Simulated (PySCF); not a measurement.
# [Tb(MeCN)]3+ at several levels of theory

Computed with PySCF 2.14.0 (density fitting, no spin-orbit coupling) at the geometry relaxed with PBE0:

```xyz
7
[Tb(MeCN)]3+ (singlet in the valence; each metal's 4f electrons, 8 of them, lie in its core potential, out of spins and levels)
Tb    0.0000    0.0000   -0.4545
N     0.0000    0.0000    1.6827
C     0.0000    0.0000    2.8717
C    -0.0001    0.0000    4.2704
H    -1.0498    0.0000    4.6521
H     0.5248   -0.9091    4.6522
H     0.5248    0.9091    4.6522
```

```tsv
level	basis	state	HOMO (eV)	gap (eV)	charge on Tb1 (e)	population of f-type functions on Tb1 (polarisation alone where 4f lies in the core)	dipole about the centre of mass (D)	largest force component (eV/Å)
PBE0	Tb lcecp-1-SVP with ECP54, N def2-SVP, C def2-SVP, H def2-SVP	singlet	-24.25	5.65	2.34	0.03	5.93	0.01
BP86	the same	singlet	-23.16	3.69	2.26	0.02	6.80	1.52
TPSSh	the same	singlet	-23.58	4.61	2.33	0.02	6.10	0.38
```

In the lcecp rows the 4f levels are missing from HOMO and gap, and the state counts the valence alone.

Charges are Mulliken's, which hang on the basis. The relaxation used the grid (50, 194), these runs (75, 302) or, all-electron (x2c bases, spin-free X2C Hamiltonian), (99, 590).

(1) What does PBE0 with Tb lcecp-1-TZVP with ECP54, N def2-TZVP, C def2-TZVP, H def2-TZVP give here?

An lcecp potential fixes the number of 4f electrons, so in runs with it no electron can move into or out of that shell.

Answers

(1) state singlet, HOMO (eV) -24.20, gap (eV) 5.67, charge on Tb1 (e) 2.46, population of f-type functions on Tb1 (polarisation alone where 4f lies in the core) 0.02, dipole about the centre of mass (D) 5.99, largest force component (eV/Å) 0.72. Time: 9.4 s on 2 threads of AMD EPYC 7R43 64-Core Processor (Zen 3) (shared host), from free ions and atoms.
